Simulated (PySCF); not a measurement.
How PBE and PBE0 compare on the dipole moment of molecules with a metal or metalloid centre.

Values in D, from PySCF. Where two bases are given, the first is that of PBE. PBE0 is a level with its own limits.

| system | basis | PBE | PBE0 | PBE − PBE0 |
|---|---|---|---|---|
| Fe(Cp)2 singlet | def2-SVP | 0.00 | 0.00 | 0.00 |
| Se(F)(Br) singlet | def2-TZVP | 1.33 | 1.47 | -0.14 |
| C[Si](O)(O)C#C[Si](O)(O)O singlet | def2-SVP | 1.31 | 1.38 | -0.07 |
| Cd(tBu)(OH) singlet | def2-TZVP | 2.46 | 2.95 | -0.49 |
| Si(H)(F)(Me)(Vi) singlet | def2-TZVP | 1.74 | 1.80 | -0.07 |
| Ga(Me)3 singlet | def2-TZVP | 0.00 | 0.00 | 0.00 |
| Al2(mu-H)2(Br)4 singlet | def2-TZVP | 0.00 | 0.00 | 0.00 |
| C[SiH](C)[Ge]([Cl])([Cl])[Cl] singlet | def2-TZVP | 4.16 | 4.24 | -0.08 |
| Ga(OMe)(SH)2 singlet | def2-TZVP | 0.33 | 0.31 | 0.02 |
| C[Si](C)(C)C[SiH2]F singlet | def2-SVP | 1.72 | 1.84 | -0.11 |
| Si(I)3(Me) singlet | def2-TZVP | 1.53 | 1.58 | -0.06 |
| Se(I)(GeH3) singlet | def2-TZVP | 1.37 | 1.49 | -0.13 |
| Mg(Et)(SiMe3) singlet | def2-SVP | 1.34 | 1.66 | -0.32 |
| Te(I)(GeH3) singlet | def2-TZVP | 1.47 | 1.62 | -0.15 |
| In(F)2(tBu) singlet | def2-TZVP | 5.73 | 5.85 | -0.13 |
| [CH3][Al]([CH3])[O][GeH3] singlet | def2-TZVP | 0.21 | 0.16 | 0.05 |
| Sn(H)3(iPr) singlet | def2-TZVP | 1.08 | 1.03 | 0.05 |
| Si(CF3)(H)2(Me) singlet | def2-TZVP | 2.37 | 2.57 | -0.19 |
| Ga(F)2(NH2) singlet | def2-TZVP | 3.25 | 3.29 | -0.05 |
| C[SiH2]C[SiH](C)C singlet | def2-SVP | 1.00 | 0.96 | 0.04 |
| Se(Br)(NH2) singlet | def2-TZVP | 2.44 | 2.38 | 0.06 |
| Cr(Bz)(CO)3 singlet | def2-SVP | 5.71 | 6.13 | -0.43 |
| In2(mu-F)2(Cl)4 singlet | def2-TZVP | 0.00 | 0.00 | 0.00 |
| Al(H)(Me)(nPr) singlet | def2-TZVP | 0.62 | 0.62 | 0.00 |

The mean difference from PBE0 is -0.09 D (median -0.06) and the mean absolute one 0.11 D (median 0.06); PBE lies above in 7 and below in 17 of 24 cases. It is closest for Al2(mu-H)2(Br)4 singlet (0.00), Fe(Cp)2 singlet (0.00), In2(mu-F)2(Cl)4 singlet (0.00) and furthest off for Cd(tBu)(OH) singlet (-0.49), Cr(Bz)(CO)3 singlet (-0.43), Mg(Et)(SiMe3) singlet (-0.32).
